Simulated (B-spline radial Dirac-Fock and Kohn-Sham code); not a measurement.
## The K-like isoelectronic sequence (19 electrons), Z = 83 to 98

These are calculated numbers from a B-spline atomic structure program; the model is Dirac-Fock ΔSCF + Breit + QED. Binding energies in eV, tabulated ground configurations ([Ar] 3d1 throughout). The model has no electron correlation.

```
  ion    2p1/2       3s    3p1/2    3p3/2  outermost level  NIST ionisation energy
Bi⁶⁴⁺  20680.8   8300.3   8038.3   7434.6      7057.2 (3d)               7137 ± 24
Po⁶⁵⁺  21330.3   8563.3   8296.1   7655.6      7268.9 (3d)               7350 ± 30
At⁶⁶⁺  21994.1   8831.8   8559.2   7880.0      7483.8 (3d)               7570 ± 40
Rn⁶⁷⁺  22672.4   9105.5   8827.8   8107.8      7702.0 (3d)               7800 ± 40
Fr⁶⁸⁺  23365.7   9385.0   9101.8   8339.1      7923.3 (3d)               8020 ± 50
Ra⁶⁹⁺  24074.2   9670.2   9381.6   8573.9      8147.9 (3d)               8250 ± 50
Ac⁷⁰⁺  24798.5   9961.3   9667.0   8812.1      8375.7 (3d)               8480 ± 60
Th⁷¹⁺  25538.8  10258.1   9958.4   9053.8      8606.8 (3d)               8720 ± 60
Pa⁷²⁺  26295.7  10561.3  10255.8   9299.0      8841.1 (3d)               8960 ± 70
 U⁷³⁺  27069.4  10870.3  10559.3   9547.8      9078.6 (3d)               9210 ± 90
Np⁷⁴⁺  27860.8  11186.1  10869.1   9800.0      9319.4 (3d)               9450 ± 90
Pu⁷⁵⁺  28669.9  11507.8  11185.3  10055.8      9563.5 (3d)              9700 ± 100
Am⁷⁶⁺        ?        ?        ?        ?                ?                       ?
Cm⁷⁷⁺  30344.3  12172.2  11837.7  10578.1     10061.4 (3d)             10220 ± 120
Bk⁷⁸⁺  31210.7  12514.7  12174.2  10844.6     10315.3 (3d)             10480 ± 120
Cf⁷⁹⁺  32097.3  12864.2  12517.7  11114.7     10572.5 (3d)             10740 ± 140
```

Task: Fill in the row of Am⁷⁶⁺.

Result: 2p1/2 29497.5, 3s 11836.5, 3p1/2 11508.1, 3p3/2 10315.2, outermost 9810.8 (3d), NIST 9960 ± 110 eV.

NIST's values are for the lowest levels; a dash marks a value that is missing or belongs to another shell. Their kind here: theoretical. Where a p, d or f shell is open in either ion the computed value averages over both j values and all terms, while the table refers to the lowest levels; that difference holds spin-orbit splitting (largest in heavy or highly charged ions), term energies where several electrons share open shells, and correlation, and it can reach 10 % or more.
